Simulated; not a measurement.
Values are calculated unless marked as measured or tabulated.
Excited configurations of Hs+: one electron is placed in a higher orbital outside [Rn] 5f14 6d5 7s1. The ground configuration is [Rn] 5f14 6d5 7s2. Code: a radial shooting solver on a logarithmic mesh with Libxc functionals. Model: Dirac Kohn-Sham, PBE, spin-unpolarised, spherical densities, finite nucleus; open shells fill j = l - 1/2 first; Fermi nuclear charge, rms radius 5.97 fm (estimated from 0.836 A^(1/3) + 0.57 fm). Excitation = E - E(ground); binding = E(ion) - E, where the ion is the core of charge +2; n* = 2/sqrt(2 binding) in atomic units, and the quantum defect is n - n*.

\begin{tabular}{lrrrrr}
outer orbital & excitation (eV) & binding (eV) & n* & quantum defect & <r> (bohr) \\ \hline
6f5/2 & 15.758 & 3.660 & 3.856 & 2.144 & 8.065 \\
7p1/2 & 6.219 & 13.200 & 2.031 & 4.969 & 3.169 \\
7d3/2 & 13.928 & 5.490 & 3.148 & 3.852 & 6.279 \\
7f5/2 & 16.884 & 2.535 & 4.634 & 2.366 & 13.63 \\
\end{tabular}

The Delta-SCF ionisation energy is 19.419 eV (NIST Atomic Spectra Database: 18.2 eV, semi-empirical). Self-interaction in the functional shifts the binding energies and quantum defects, so they are the method's values and not measured ones. Spin polarisation and multiplet splitting are left out, so open shells lie too high by an amount that depends on their filling.

Beside tabulated values, note that spin-unpolarised runs miss the spin-polarisation part of the exchange energy of open shells.

Run times: 6 timed runs behind this needed 0.15 to 0.19 s of wall time each (median 0.17 s), on one thread (processor not recorded).
